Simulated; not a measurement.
Consider the redistribution: `[Cl][SnH2][SeH]` + `C#C[SiH2]CC` → `CC[SiH2][SeH]` + `C#[C][SnH2][Cl]`.

Isolated molecules relaxed with PBE0-D4/def2-TZVP; ΔE leaves out vibrations. CCSD(T)/CBS adds triple-zeta CCSD(T) − MP2 to the extrapolated MP2 energy (def2 sets, frozen cores). DFT in def2-TZVPP. Elements past krypton have def2 core potentials. For Se, Sn outer-core shells are correlated without core-valence functions, which leaves a few kJ/mol of doubt a bond. Scalar relativity is left out up to krypton. Each species was taken in one conformer, which may not be the lowest.

```json
{"species": "`[Cl][SnH2][SeH]`", "r2SCAN energy (Eh)": "-3077.97365"}
{"species": "`C#C[SiH2]CC`", "r2SCAN energy (Eh)": "-446.61656"}
{"species": "`CC[SiH2][SeH]`", "r2SCAN energy (Eh)": "-2772.05443"}
{"species": "`C#[C][SnH2][Cl]`", "r2SCAN energy (Eh)": "-752.51851"}
```

Task: Work out ΔE.

Result: ΔE = (-2772.05443) + (-752.51851) − (-3077.97365) − (-446.61656) = 0.01727 Eh = +45.3 kJ/mol. CCSD(T)/CBS gives +39.4 kJ/mol.

Largest T1 diagnostic among the species: 0.013.

In def2-TZVPP, CCSD(T) changes the Hartree–Fock value by −11.4 kJ/mol (the triples alone add −0.9 kJ/mol) and MP2 changes it by −10.7 kJ/mol.

Wall times of runs on species here (6 to 13 atoms): PBE0-D4/def2-TZVPP single point (4 runs), 2.9 to 8.5 s each on 2 to 4 threads; CCSD(T)/def2-TZVPP single point (4 runs), 5.5 s to 3.2 min each on 2 to 4 threads, plus one NVIDIA H100 GPU for one of the runs. The processor was Arm Neoverse V2 (where recorded). Some hosts and some GPUs were shared with other jobs. The program was a development build.
